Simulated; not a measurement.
Consider the cleavage of the Si–Si bond: `F[Si]1([SiH3])[O][GeH2]1` + `C[O][Al]([OH])[OH]` → `C[O][Al]([OH])[O][SiH3]` + `F[SiH]1[O][GeH2]1`.

Calculated with an electronic-structure code (gas phase, PBE0-D4/def2-TZVP geometries, no zero-point term in ΔE). CBS: MP2 limit from def2 TZ/QZ plus the TZ coupled-cluster correction, frozen cores. DFT in def2-TZVPP. B3LYP here is the variant with VWN-RPA as its local correlation; programs differ in this. For Ge outer-core shells are correlated without core-valence functions, which leaves a few kJ/mol of doubt a bond. Scalar relativity is left out up to krypton. Each species was taken in one conformer, which may not be the lowest.

`F[Si]1([SiH3])[O][GeH2]1`:

Cartesian coordinates in Å:
```
F -1.913 -1.241 -0.273
Si -0.683 -0.238 -0.102
Si 1.249 -1.292 -0.889
O -0.975 1.309 -0.528
Ge -0.815 1.485 1.367
H 2.401 -0.407 -0.586
H 1.146 -1.516 -2.354
H 1.413 -2.593 -0.190
H -2.153 2.025 1.895
H 0.329 2.468 1.661
```

`C[O][Al]([OH])[OH]`:

```xyz
10

C     0.659   -1.690   -0.240
O     0.313   -0.409   -0.683
Al   -0.349    0.946    0.053
O    -0.629    2.354   -0.837
O    -0.734    0.893    1.697
H     0.450   -1.837    0.826
H     1.727   -1.869   -0.405
H     0.101   -2.445   -0.804
H    -0.424    2.419   -1.768
H    -1.113    1.638    2.160
```

`C[O][Al]([OH])[O][SiH3]`:

Z-matrix (Å, degrees):
```
C
O 1 1.399
H 1 1.095 2 110.0
H 1 1.096 2 112.5 3 120.6
H 1 1.095 2 110.0 3 -118.8
Al 2 1.677 1 134.1 3 -120.6
O 6 1.675 2 120.8 1 -0.0
O 6 1.686 2 120.2 1 180.0
Si 7 1.623 6 164.7 2 -179.9
H 8 0.956 6 121.9 2 0.2
H 9 1.487 7 109.6 6 -177.9
H 9 1.488 7 110.6 6 -58.2
H 9 1.487 7 110.5 6 62.3
```

`F[SiH]1[O][GeH2]1`:

Cartesian coordinates in Å:
```
F -1.043 -1.818 -1.098
Si 0.086 -0.741 -0.809
O -0.370 0.818 -0.801
Ge 0.075 0.549 1.040
H 1.247 -1.135 -1.633
H 1.191 1.532 1.423
H -1.187 0.794 1.878
```

Question: Is it downhill or uphill in electronic energy at CCSD(T)/CBS, and by how much? (Best estimate.)

Answer: The calculation gave: Downhill: ΔE = -24.8 kcal/mol.

Question: What do these levels give: B3LYP-D4, PBE0, HF/def2-TZVPP, CCSD/def2-TZVPP, CCSD(T)/def2-TZVPP, HF/def2-QZVPP? (An estimate is asked.)

Answer: The calculation gave: B3LYP-D4 -24.4, PBE0 -21.1, HF/def2-TZVPP -32.8, CCSD/def2-TZVPP -26.5, CCSD(T)/def2-TZVPP -25.3, HF/def2-QZVPP -33.4 kcal/mol.

Largest T1 diagnostic among the species: 0.015.

In def2-TZVPP, CCSD(T) changes the Hartree–Fock value by +7.5 kcal/mol (the triples alone add +1.2 kcal/mol) and MP2 changes it by +6.0 kcal/mol. From PBE to PBE0 (25 % exact exchange), in def2-TZVPP and without D4, ΔE moves by −2.8 kcal/mol.

Wall-clock times of runs on species here (7 to 13 atoms): PBE0-D4/def2-TZVPP single point (4 runs), 2.6 to 4.2 s each on 2 to 4 threads, plus one NVIDIA H100 GPU for one of the runs; MP2/def2-QZVPP single point (4 runs), 3.4 to 24 s each on 2 to 4 threads, plus one NVIDIA H100 GPU for one of the runs; PBE0-D4/def2-TZVP relaxation (4 runs), 20 to 49 s each on 2 to 4 threads, plus one NVIDIA H100 GPU for one of the runs; CCSD(T)/def2-TZVPP single point (4 runs), 6 s to 4.2 min each on 2 to 4 threads, plus one NVIDIA H100 GPU for one of the runs. They ran on various AMD EPYC and Arm Neoverse processors. The hosts and some GPUs were shared, and the program was a development build.
